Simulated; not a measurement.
All-electron atom: Yb3+ in [Xe] 4f(5/2: 6, 7/2: 6) 6p(1/2: 1, 3/2: 0) (not the ground configuration). Calculated with a radial shooting solver on a logarithmic mesh with Libxc functionals: Dirac Kohn-Sham, PBE, spin-unpolarised, spherical densities, finite nucleus; Fermi nuclear charge, rms radius 5.3108 fm.

Normalised radial functions P(r) = r R(r) (large component), r in bohr:

| r | 4d5/2 | 5p3/2 | 4f5/2 |
|---|---|---|---|
| 0.001132 | 0.0000 | 0.0011 | 0.0000 |
| 0.001786 | 0.0000 | 0.0025 | 0.0000 |
| 0.002819 | 0.0002 | 0.0059 | 0.0000 |
| 0.004483 | 0.0007 | 0.0137 | 0.0000 |
| 0.007073 | 0.0024 | 0.0301 | 0.0000 |
| 0.01116 | 0.0085 | 0.0628 | 0.0001 |
| 0.01761 | 0.0282 | 0.1195 | 0.0005 |
| 0.02778 | 0.0866 | 0.1951 | 0.0024 |
| 0.04383 | 0.2340 | 0.2390 | 0.0113 |
| 0.06915 | 0.5181 | 0.1354 | 0.0464 |
| 0.11 | 0.8281 | -0.1721 | 0.1641 |
| 0.1735 | 0.6559 | -0.3305 | 0.4473 |
| 0.2738 | -0.3957 | 0.1170 | 0.8896 |
| 0.4319 | -1.4204 | 0.5052 | 1.2027 |
| 0.6815 | -1.1745 | -0.1704 | 1.0635 |
| 1.075 | -0.3867 | -0.9517 | 0.6324 |
| 1.696 | -0.0445 | -0.7459 | 0.2471 |
| 2.698 | -0.0011 | -0.1982 | 0.0520 |
| 4.257 | 0.0000 | -0.0147 | 0.0044 |
| 6.716 | 0.0000 | -0.0002 | 0.0001 |
| 10.6 | 0.0000 | 0.0000 | 0.0000 |

4d5/2: eigenvalue -220.57 eV, 1 radial node at r = 0.238 bohr, <r> = 0.561 bohr, 90 % of the charge inside 0.843 bohr. 5p3/2: eigenvalue -62.488 eV, 3 radial nodes at r = 0.0869, 0.252, 0.631 bohr, <r> = 1.38 bohr, 90 % of the charge inside 2.00 bohr. 4f5/2: eigenvalue -48.624 eV, 0 radial nodes, <r> = 0.693 bohr, 90 % of the charge inside 1.17 bohr.

Time and hardware: the run behind this needed 0.23 s of wall time on one thread (processor not recorded).
